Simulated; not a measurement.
One change: `F[SiH2]C(F)[SiH3]` becomes `FC([SiH3])Cl`.

PBE0-D4/def2-TZVP geometries, multiplicity 1. Each molecule was computed in one conformer, which needn't be the lowest.

```
                                          property  `F[SiH2]C(F)[SiH3]`
  size of the dipole moment (B3LYP/def2-TZVPP) / D                 0.43
                HOMO energy (PBE0/def2-TZVPP) / eV                -8.53
           HOMO–LUMO gap (ωB97M-V/def2-TZVPP) / eV                12.06
                 LUMO energy (PBE/def2-TZVPP) / eV                -1.48
    size of the dipole moment (PBE/def2-TZVPP) / D                 0.42
size of the dipole moment (ωB97M-V/def2-TZVPP) / D                 0.44
```

(1) Give the same properties after the change, and the shifts. (Estimate.)

## Answers

(1) The calculation gave: 
```csv
property,`FC([SiH3])Cl`,shift
size of the dipole moment (B3LYP/def2-TZVPP) / D,1.76,1.33
HOMO energy (PBE0/def2-TZVPP) / eV,-8.35,0.18
HOMO–LUMO gap (ωB97M-V/def2-TZVPP) / eV,12.27,0.21
LUMO energy (PBE/def2-TZVPP) / eV,-1.02,0.46
size of the dipole moment (PBE/def2-TZVPP) / D,1.60,1.18
size of the dipole moment (ωB97M-V/def2-TZVPP) / D,1.77,1.33
```

With PBE0 the HOMO rises by 0.18 eV and the LUMO rises by 0.45 eV, so the gap widens by about 0.27 eV. PBE moves the HOMO by 0.16 eV and ωB97M-V by 0.15 eV. Dipoles are sizes alone; their direction can turn.

B3LYP here is the variant with VWN-RPA as its local correlation; programs differ in this.

Positive LUMOs are unbound, so they and the gaps depend on the basis.

Wall-clock times of runs on species here (8 to 11 atoms): PBE0-D4/def2-TZVPP single point (2 runs), 3.2 to 3.3 s each on 2 to 4 threads; B97M-V/def2-TZVPP single point, 8 s on 2 threads; wB97M-V/def2-TZVPP single point (2 runs), 11 to 14 s each on 2 to 4 threads; PBE0-D4/def2-TZVP relaxation (2 runs), 21 to 26 s each on 2 to 4 threads; PBE0-D4/def2-TZVP vibrational analysis, 90 s on 2 threads. They ran on AMD EPYC 7B13 or Arm Neoverse V1. The hosts were shared, and the program was a development build.
